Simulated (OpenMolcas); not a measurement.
**C2H7AlO: a line through the functionals**

C2H7AlO has 11 atoms, charge 0, and is taken as a singlet. SMILES: `[CH3][Al]([CH3])[OH]`. The shape is that of a PBE0-D4/def2-TZVP optimisation.

The HOMO–LUMO gap y, in eV, basis cc-pVDZ; a is the functional's share of exact exchange. Programs: OpenMolcas 26.06.

| functional | program | a | y (eV) |
| --- | --- | --- | --- |
| BLYP | OpenMolcas | 0 | 5.54 |
| revPBE | OpenMolcas | 0 | 5.62 |
| B3LYP | OpenMolcas | 0.2 | ? |
| PBE0 | OpenMolcas | 0.25 | 7.69 |
| BHLYP | OpenMolcas | 0.5 | 9.67 |

Problem. Fit y = c + s·a to the known rows and predict B3LYP.

Solution. 
1. Means of the 4 rows: a = 0.1875, y = 7.130.
2. Σ(Δa)² = 0.17188, Σ(Δa·Δy) = 1.41, so the slope is 1.41/0.17188 = 8.2034.
3. Intercept: 7.130 − (8.2034) × 0.1875 = 5.592. The largest residual of the fit is 0.052.
4. B3LYP: 5.592 + (8.2034) × 0.2 = 7.23 eV.

The run gave 7.23 eV, so the prediction is off by 0.00 eV: they agree to the digits shown. Exact exchange lowers occupied levels and raises empty ones. The rows mix families of semi-local functionals, which the line can't see.

Cost: 5 timed runs behind this (inputs of 11 atoms) took 59 to 61 s of wall time each (median 60 s), on one thread of AMD EPYC 7R43 (Zen 3). Launch command of the longest: `pymolcas run.inp > run.log`. The hosts were shared with other jobs.
